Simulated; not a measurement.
Values are calculated unless marked as measured or tabulated.
All-electron atom: In+ in [Kr] 4d10 5s2. Code: a radial shooting solver on a logarithmic mesh with Libxc functionals. Model: Dirac Kohn-Sham, exchange-only LDA, spin-unpolarised, spherical densities, point nucleus.

Spin-orbit splittings of the eigenvalues, e(l+1/2) - e(l-1/2), with zeta = 2 splitting/(2l+1) and mean radii in bohr:

shell  occ.  splitting (eV)  zeta (eV)  <r> j=l-1/2  <r> j=l+1/2
2p        6           210.5      140.4       0.1085       0.1138
3p        6           38.02      25.34       0.3399       0.3510
3d       10           7.797      3.119       0.3226       0.3261
4p        6           6.724      4.483       0.9011       0.9322
4d       10          0.8649     0.3459        1.175        1.192
5p        0          0.4220     0.2814        3.144        3.263

Cost: the run behind this took 0.18 s on one thread (processor not recorded).
